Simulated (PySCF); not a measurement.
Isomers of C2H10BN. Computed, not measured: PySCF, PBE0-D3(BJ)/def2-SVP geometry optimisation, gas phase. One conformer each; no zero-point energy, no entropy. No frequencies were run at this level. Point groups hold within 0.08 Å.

Problem. Rank from lowest to highest electronic energy at this level (kcal/mol).
A. `[BH3-:1][NH2+:2][CH2:3][CH3:4]` with B1–N2–C3–C4 179°
B. `C[BH-](C)[NH3+]`
C. `[BH3-][NH+](C)C`
D. `[CH3:1][BH2-:2][NH2+:3][CH3:4]` with C1–B2–N3–C4 180°
E. `[CH3:1][CH2:2][BH2-:3][NH3+:4]` with C1–C2–B3–N4 -62°

Solution. B (0.0), E (8.8), D (12.0), A (16.2), C (22.4).

```json
{"SMILES": "C[BH-](C)[NH3+]", "E (Eh)": "-161.54534", "E rel (kcal/mol)": "0.0", "dipole (D)": "5.04", "point group": "Cs", "A, B, C (MHz)": "7010, 6767, 3990"}
{"SMILES": "CC[BH2-][NH3+]", "E (Eh)": "-161.53139", "E rel (kcal/mol)": "8.8", "dipole (D)": "5.13", "point group": "C1", "A, B, C (MHz)": "11999, 4462, 3759"}
{"SMILES": "C[BH2-][NH2+]C", "E (Eh)": "-161.52630", "E rel (kcal/mol)": "12.0", "dipole (D)": "5.22", "point group": "Cs", "A, B, C (MHz)": "21504, 3511, 3277"}
{"SMILES": "[BH3-][NH2+]CC", "E (Eh)": "-161.51948", "E rel (kcal/mol)": "16.2", "dipole (D)": "5.85", "point group": "Cs", "A, B, C (MHz)": "23019, 3641, 3426"}
{"SMILES": "[BH3-][NH+](C)C", "E (Eh)": "-161.50958", "E rel (kcal/mol)": "22.4", "dipole (D)": "5.39", "point group": "Cs", "A, B, C (MHz)": "8191, 7701, 4629"}
```

Run times: 5 timed runs behind this (PBE0-D3(BJ)/def2-SVP geometry optimisation; inputs of 14 atoms) needed 13 to 35 s of wall time each (median 21 s), on one thread of various Arm Neoverse and Intel Xeon processors (where recorded). Some hosts were shared, so the times are rough.
